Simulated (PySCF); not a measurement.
# A survey of 19F NMR shifts

Fast rotation and ring inversion assumed for equivalent nuclei, no solvent, no relativistic terms, single conformer. NMR shieldings at PBE0/pcSseg-1/GIAO; GFN2-xTB geometry; PySCF 2.14.

Shieldings were converted by a linear fit to measured shifts: 19F: δ = 146.13 − 0.903σ +14.6 on sp3 carbon (rms 6.0 ppm, 223 shifts, 7.0 ppm with the 5 outliers that the fit left out vs CFCl3, solution or neat liquid). Occasional misses reach two or three times the rms, and more in compound classes unlike the fitted ones.

Task: Give the 19F shifts of `CO/C(=C/F)OC(F)(F)F`, `CO/C(=C\F)OC(F)(F)F`, `F[C@@H]1OC[C@H](C(F)(F)F)O1`, `FC(F)[C@@H]1O[C@@H](F)O[C@@H]1F`, `F[C@@H]([SiH3])[C@H]1CCN1`, `F[C@@H]([SiH3])[C@@H]1CCN1`.

Result: 
```json
{"compound": "[CH3:1][O:2]/[C:3](=[CH:4]/[F:5])[O:6][C:7]([F:8])([F:9])[F:10]", "environment": "F8/9/10: fluorine of an OCF3 group (×3)", "δ (ppm)": "-54.4"}
{"compound": "[CH3:1][O:2]/[C:3](=[CH:4]/[F:5])[O:6][C:7]([F:8])([F:9])[F:10]", "environment": "F5: vinylic fluorine", "δ (ppm)": "-202.0"}
{"compound": "[CH3:1][O:2]/[C:3](=[CH:4]\\[F:5])[O:6][C:7]([F:8])([F:9])[F:10]", "environment": "F8/9/10: fluorine of an OCF3 group (×3)", "δ (ppm)": "-54.0"}
{"compound": "[CH3:1][O:2]/[C:3](=[CH:4]\\[F:5])[O:6][C:7]([F:8])([F:9])[F:10]", "environment": "F5: vinylic fluorine", "δ (ppm)": "-214.9"}
{"compound": "[F:1][C@@H:2]1[O:3][CH2:4][C@H:5]([C:6]([F:7])([F:8])[F:9])[O:10]1", "environment": "F7/8/9: fluorine of a CF3 group (×3)", "δ (ppm)": "-77.8"}
{"compound": "[F:1][C@@H:2]1[O:3][CH2:4][C@H:5]([C:6]([F:7])([F:8])[F:9])[O:10]1", "environment": "F1: fluorine on an sp3 carbon", "δ (ppm)": "-78.7"}
{"compound": "[F:1][CH:2]([F:3])[C@@H:4]1[O:5][C@@H:6]([F:7])[O:8][C@@H:9]1[F:10]", "environment": "F7: fluorine on an sp3 carbon", "δ (ppm)": "-76.6"}
{"compound": "[F:1][CH:2]([F:3])[C@@H:4]1[O:5][C@@H:6]([F:7])[O:8][C@@H:9]1[F:10]", "environment": "F1: fluorine of a CF2 group", "δ (ppm)": "-122.0"}
{"compound": "[F:1][CH:2]([F:3])[C@@H:4]1[O:5][C@@H:6]([F:7])[O:8][C@@H:9]1[F:10]", "environment": "F3: fluorine of a CF2 group", "δ (ppm)": "-129.6"}
{"compound": "[F:1][CH:2]([F:3])[C@@H:4]1[O:5][C@@H:6]([F:7])[O:8][C@@H:9]1[F:10]", "environment": "F10: fluorine on an sp3 carbon", "δ (ppm)": "-139.1"}
{"compound": "F[C@@H]([SiH3])[C@H]1CCN1", "environment": "fluorine on an sp3 carbon", "δ (ppm)": "-204.1"}
{"compound": "F[C@@H]([SiH3])[C@@H]1CCN1", "environment": "fluorine on an sp3 carbon", "δ (ppm)": "-227.5"}
```

Cost: 6 timed runs behind this (PBE0/pcSseg-1 NMR shielding; inputs of 14 to 17 atoms) took 51 to 93 s of wall time each (median 59 s), on one thread of Arm Neoverse N1 or Intel Xeon at 2.5 GHz. The hosts were shared, so the times are rough.
